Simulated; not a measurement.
The niobium ion Nb3+, 38 electrons, occupied as [Kr] 4d1 5p1 (not the ground configuration). Calculated with a radial shooting solver on a logarithmic mesh with Libxc functionals: scalar-relativistic Kohn-Sham, r2SCAN, spin-polarised, spherical densities, finite nucleus; open shells are filled with parallel spins first (spin-orbit coupling, left out, can overturn this in heavy ions); meta-GGA in the generalised Kohn-Sham scheme; Fermi nuclear charge, rms radius 4.324 fm.

Normalised radial functions P(r) = r R(r), r in bohr:

r           4s up    4d up
0.003319   0.0919   0.0000
0.004426   0.1152   0.0000
0.005857   0.1411   0.0001
0.007812   0.1697   0.0002
0.01042    0.1972   0.0005
0.0139     0.2179   0.0011
0.01839    0.2230   0.0025
0.02452    0.2008   0.0054
0.03271    0.1373   0.0113
0.04328    0.0277   0.0227
0.05772   -0.1269   0.0447
0.07698   -0.2858   0.0833
0.1027    -0.3725   0.1448
0.1359    -0.2997   0.2276
0.1812    -0.0244   0.3232
0.2417     0.3547   0.3939
0.3198     0.5785   0.3851
0.4265     0.4086   0.2436
0.5688    -0.1636  -0.0395
0.7587    -0.8042  -0.4018
1.004     -1.0892  -0.7072
1.339     -0.9005  -0.8400
1.786     -0.4789  -0.7403
2.363     -0.1628  -0.5012
3.151     -0.0312  -0.2469
4.203     -0.0032  -0.0830
5.606     -0.0001  -0.0155
7.418     0.0000  -0.0014
9.893     0.0000  0.0000

4s up: eigenvalue -96.441 eV, 3 radial nodes at r = 0.0458, 0.185, 0.530 bohr, <r> = 1.14 bohr, 90 % of the charge inside 1.65 bohr. 4d up: eigenvalue -34.980 eV, 1 radial node at r = 0.550 bohr, <r> = 1.65 bohr, 90 % of the charge inside 2.54 bohr.

Timing: the run behind this needed 0.24 s (wall time) on one thread (processor not recorded).
